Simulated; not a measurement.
Consider the redistribution: `B[SiH](C)CF` + `F[CH]([SiH3])[ZnH]` → `B[CH]([SiH3])[ZnH]` + `C[SiH](F)CF`.

Calculated with an electronic-structure code (gas phase, PBE0-D4/def2-TZVP geometries, no zero-point term in ΔE). CCSD(T)/CBS adds triple-zeta CCSD(T) − MP2 to the extrapolated MP2 energy (def2 sets, frozen cores). DFT in def2-TZVPP. Scalar relativity is left out up to krypton. One conformer a species, not always the lowest.

Q: Is it downhill or uphill in electronic energy at CCSD(T)/CBS, and by how much? (Best estimate.)

A: The calculation gave: Downhill: ΔE = -361.2 kJ/mol.

Q: What do these levels give: PBE-D4, r2SCAN, MP2/def2-TZVPP, SCS-MP2/def2-TZVPP, CCSD(T)/def2-TZVPP, CCSD/CBS(def2)? (Estimate.)

A: the program gave: PBE-D4 -330.8, r2SCAN -353.5, MP2/def2-TZVPP -381.6, SCS-MP2/def2-TZVPP -369.1, CCSD(T)/def2-TZVPP -359.7, CCSD/CBS(def2) -360.1 kJ/mol.

Largest T1 diagnostic among the species: 0.015.

From PBE to PBE0 (25 % exact exchange), in def2-TZVPP and without D4, ΔE moves by −14.5 kJ/mol. In def2-TZVPP, CCSD(T) changes the Hartree–Fock value by −5.0 kJ/mol (the triples alone add −1.0 kJ/mol) and MP2 changes it by −26.9 kJ/mol.

Wall-clock times of runs on species here (9 to 13 atoms): PBE-D4/def2-TZVPP single point (4 runs), 1.9 to 3.1 s each; CCSD(T)/def2-TZVPP single point (2 runs), 2.4 to 4.1 min each. They ran on 4 threads of Arm Neoverse V1 or Arm Neoverse V2. The hosts were shared with other jobs. The program was a development build.
